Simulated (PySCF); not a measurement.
# Electronic structure of Lr⁺ (lawrencium, charge +1) at the PBE level

Configuration: [Rn] 5f14 6d1 7s1, high-spin 3D determinant (an excited configuration). All numbers are calculated (PySCF 2.14, scalar relativity by spin-free X2C-1e, in cc-pVDZ-X2C (9s8p6d4f1g, 100 functions)).

| Item | Value |
| --- | --- |
| Total energy | -37534.67 hartree |
| One-electron energy | -50736.91 hartree |
| Hartree (Coulomb) energy | 13809.51 hartree |
| Exchange-correlation energy | -607.28 hartree |
| ⟨S²⟩ | 2.0010 |
| ⟨L²⟩ | 6.005 |
| Sum of ⟨r⟩ | 54.94 bohr |
| Sum of ⟨r²⟩ | 68.25 bohr² |
| Traceless quadrupole moment −½Σ⟨3z² − r²⟩ along its main axis | 2.45 e·bohr² |
| Langevin diamagnetic susceptibility | -54.1 ×10⁻⁶ cm³/mol |
| Time after the integrals | of the order of 6 core-seconds |

```json
{"shell": "1s α", "electrons": "1", "mean orbital energy (eV)": "-152691.8", "spread (eV)": "0", "rms radius, mean of both spins (bohr)": "0.0127"}
{"shell": "1s β", "electrons": "1", "mean orbital energy (eV)": "-152691.7", "spread (eV)": "0", "rms radius, mean of both spins (bohr)": "0.0127"}
{"shell": "2s α", "electrons": "1", "mean orbital energy (eV)": "-29860.0", "spread (eV)": "0", "rms radius, mean of both spins (bohr)": "0.0517"}
{"shell": "2s β", "electrons": "1", "mean orbital energy (eV)": "-29860.0", "spread (eV)": "0", "rms radius, mean of both spins (bohr)": "0.0517"}
{"shell": "2p α", "electrons": "3", "mean orbital energy (eV)": "-23987.0", "spread (eV)": "0.021", "rms radius, mean of both spins (bohr)": "0.0504"}
{"shell": "2p β", "electrons": "3", "mean orbital energy (eV)": "-23987.0", "spread (eV)": "0.031", "rms radius, mean of both spins (bohr)": "0.0504"}
{"shell": "3s α", "electrons": "1", "mean orbital energy (eV)": "-7808.5", "spread (eV)": "0", "rms radius, mean of both spins (bohr)": "0.133"}
{"shell": "3s β", "electrons": "1", "mean orbital energy (eV)": "-7808.5", "spread (eV)": "0", "rms radius, mean of both spins (bohr)": "0.133"}
{"shell": "3p β", "electrons": "3", "mean orbital energy (eV)": "-6210.9", "spread (eV)": "0.056", "rms radius, mean of both spins (bohr)": "0.140"}
{"shell": "3p α", "electrons": "3", "mean orbital energy (eV)": "-6210.9", "spread (eV)": "0.052", "rms radius, mean of both spins (bohr)": "0.140"}
{"shell": "3d α", "electrons": "5", "mean orbital energy (eV)": "-4931.8", "spread (eV)": "0.047", "rms radius, mean of both spins (bohr)": "0.130"}
{"shell": "3d β", "electrons": "5", "mean orbital energy (eV)": "-4931.8", "spread (eV)": "0.061", "rms radius, mean of both spins (bohr)": "0.130"}
{"shell": "4s α", "electrons": "1", "mean orbital energy (eV)": "-2119.5", "spread (eV)": "0", "rms radius, mean of both spins (bohr)": "0.283"}
{"shell": "4s β", "electrons": "1", "mean orbital energy (eV)": "-2119.5", "spread (eV)": "0", "rms radius, mean of both spins (bohr)": "0.283"}
{"shell": "4p α", "electrons": "3", "mean orbital energy (eV)": "-1596.3", "spread (eV)": "0.094", "rms radius, mean of both spins (bohr)": "0.309"}
{"shell": "4p β", "electrons": "3", "mean orbital energy (eV)": "-1596.3", "spread (eV)": "0.104", "rms radius, mean of both spins (bohr)": "0.309"}
{"shell": "4d α", "electrons": "5", "mean orbital energy (eV)": "-1115.4", "spread (eV)": "0.100", "rms radius, mean of both spins (bohr)": "0.323"}
{"shell": "4d β", "electrons": "5", "mean orbital energy (eV)": "-1115.3", "spread (eV)": "0.122", "rms radius, mean of both spins (bohr)": "0.323"}
{"shell": "4f α", "electrons": "7", "mean orbital energy (eV)": "-657.30", "spread (eV)": "0.094", "rms radius, mean of both spins (bohr)": "0.312"}
{"shell": "4f β", "electrons": "7", "mean orbital energy (eV)": "-657.29", "spread (eV)": "0.106", "rms radius, mean of both spins (bohr)": "0.312"}
{"shell": "5s α", "electrons": "1", "mean orbital energy (eV)": "-500.18", "spread (eV)": "0", "rms radius, mean of both spins (bohr)": "0.568"}
{"shell": "5s β", "electrons": "1", "mean orbital energy (eV)": "-500.16", "spread (eV)": "0", "rms radius, mean of both spins (bohr)": "0.568"}
{"shell": "5p α", "electrons": "3", "mean orbital energy (eV)": "-329.46", "spread (eV)": "0.202", "rms radius, mean of both spins (bohr)": "0.644"}
{"shell": "5p β", "electrons": "3", "mean orbital energy (eV)": "-329.45", "spread (eV)": "0.225", "rms radius, mean of both spins (bohr)": "0.644"}
{"shell": "5d α", "electrons": "5", "mean orbital energy (eV)": "-163.85", "spread (eV)": "0.264", "rms radius, mean of both spins (bohr)": "0.749"}
{"shell": "5d β", "electrons": "5", "mean orbital energy (eV)": "-163.83", "spread (eV)": "0.303", "rms radius, mean of both spins (bohr)": "0.749"}
{"shell": "6s α", "electrons": "1", "mean orbital energy (eV)": "-76.508", "spread (eV)": "0", "rms radius, mean of both spins (bohr)": "1.25"}
{"shell": "6s β", "electrons": "1", "mean orbital energy (eV)": "-76.317", "spread (eV)": "0", "rms radius, mean of both spins (bohr)": "1.25"}
{"shell": "6p α", "electrons": "3", "mean orbital energy (eV)": "-37.219", "spread (eV)": "0.398", "rms radius, mean of both spins (bohr)": "1.59"}
{"shell": "6p β", "electrons": "3", "mean orbital energy (eV)": "-36.751", "spread (eV)": "0.669", "rms radius, mean of both spins (bohr)": "1.59"}
{"shell": "5f α", "electrons": "7", "mean orbital energy (eV)": "-18.239", "spread (eV)": "0.330", "rms radius, mean of both spins (bohr)": "1.10"}
{"shell": "5f β", "electrons": "7", "mean orbital energy (eV)": "-18.103", "spread (eV)": "0.415", "rms radius, mean of both spins (bohr)": "1.10"}
{"shell": "7s α", "electrons": "1", "mean orbital energy (eV)": "-11.349", "spread (eV)": "0", "rms radius, mean of both spins (bohr)": "3.42"}
{"shell": "6d α", "electrons": "1", "mean orbital energy (eV)": "-8.002", "spread (eV)": "0", "rms radius, mean of both spins (bohr)": "3.03"}
```

Spin-orbit coupling, absent here, splits the open shell strongly.

Densities and radii are taken from the X2C orbitals without a picture-change correction, which distorts them close to the nucleus.
